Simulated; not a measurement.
Reaction (ligand exchange at the Si–C bond): `C=COC(=O)[SiH3]` + `SS` → `[SiH3]SS` + `C=COC=O`

Calculated with an electronic-structure code (gas phase, PBE0-D4/def2-TZVP geometries, no zero-point term in ΔE). CCSD(T)/CBS adds triple-zeta CCSD(T) − MP2 to the extrapolated MP2 energy (def2 sets, frozen cores). This one scheme is used for every species. DFT in def2-TZVPP. B3LYP here is the variant with VWN-RPA as its local correlation; programs differ in this. One conformer a species, not always the lowest.

`C=COC(=O)[SiH3]`:

Cartesian coordinates in Å:
```
C -0.227 2.417 1.155
C 0.102 1.138 1.143
O -0.095 0.389 0.006
C 0.256 -0.924 0.035
O 0.728 -1.468 0.993
Si -0.087 -1.831 -1.622
H -0.653 2.904 0.287
H -0.070 2.999 2.053
H 0.530 0.596 1.976
H -0.619 -0.899 -2.643
H -1.065 -2.903 -1.324
H 1.201 -2.419 -2.059
```

`SS`:

Z-matrix (Å, degrees):
```
S
S 1 2.046
H 1 1.347 2 98.6
H 2 1.347 1 98.6 3 -90.5
```

`[SiH3]SS`:

Cartesian coordinates in Å:
```
Si 0.760 -0.437 -0.503
S -0.457 1.327 -0.516
S -1.975 0.600 0.679
H -0.002 -1.590 -1.039
H 1.212 -0.732 0.879
H 1.929 -0.135 -1.371
H -1.468 0.967 1.871
```

`C=COC=O`:

Cartesian coordinates in Å:
```
C -0.682 -0.753 0.956
C -0.787 -0.414 -0.319
O 0.043 0.373 -1.086
C 1.158 0.956 -0.615
O 1.595 0.893 0.491
H 0.121 -0.432 1.600
H -1.459 -1.390 1.359
H -1.605 -0.751 -0.943
H 1.615 1.518 -1.442
```

| level | ΔE (kJ/mol) | difference from CCSD(T)/CBS |
| --- | --- | --- |
| PBE-D4 | -57.4 | 3.1 |
| r2SCAN-D4 | -58.5 | 2.0 |
| PBE0-D4 | -62.0 | -1.5 |
| B3LYP-D4 | -57.7 | 2.8 |
| ωB97X-V | -58.2 | 2.3 |
| ωB97M-V | -59.2 | 1.3 |
| B2PLYP | -57.9 | 2.6 |
| PBE | -55.2 | 5.3 |
| r2SCAN | -58.4 | 2.1 |
| PBE0 | -60.3 | 0.2 |
| B3LYP | -53.7 | 6.8 |
| HF/def2-TZVPP | -61.5 | -1.0 |
| MP2/def2-TZVPP | -65.6 | -5.1 |
| SCS-MP2/def2-TZVPP | -61.9 | -1.4 |
| CCSD/def2-TZVPP | -58.8 | 1.7 |
| CCSD(T)/def2-TZVPP | -58.7 | 1.8 |
| HF/def2-QZVPP | -60.8 | -0.3 |
| MP2/def2-QZVPP | -66.4 | -5.9 |
| SCS-MP2/def2-QZVPP | -62.8 | -2.3 |
| HF/CBS(def2) | -60.7 | -0.2 |
| MP2/CBS(def2) | -67.5 | -7.0 |
| CCSD/CBS(def2) | -60.6 | -0.1 |
| CCSD(T)/CBS | -60.5 | 0 |

Largest T1 diagnostic among the species: 0.016.

The D4 term adds −3.9 kJ/mol with B3LYP and −1.7 kJ/mol with PBE0; it sums over pairs of atoms, weighted by their polarisabilities, and B3LYP, whose exchange is more repulsive, gets the larger term. From PBE to PBE0 (25 % exact exchange), in def2-TZVPP and without D4, ΔE moves by −5.0 kJ/mol.

CCSD(T)/CBS has its own doubt, a few kJ/mol and more with outer-core shells, so smaller differences from it don't rank the levels.

Wall-clock times of runs on species here (4 to 12 atoms): PBE-D4/def2-TZVPP single point (4 runs), 0.65 to 2.9 s each on 2 to 4 threads; B3LYP-D4/def2-TZVPP single point (4 runs), 0.85 to 6 s each on 2 to 4 threads; wB97X-V/def2-TZVPP single point (4 runs), 1.8 to 9 s each on 2 to 4 threads; CCSD(T)/def2-QZVPP single point, 21 s on 2 threads; MP2/def2-QZVPP single point (3 runs), 14 to 32 s each on 2 to 4 threads; CCSD(T)/def2-TZVPP single point (4 runs), 2.1 s to 5.1 min each on 2 to 4 threads. They ran on Arm Neoverse V1 or Arm Neoverse V2. The hosts were shared with other jobs. The program was a development build.
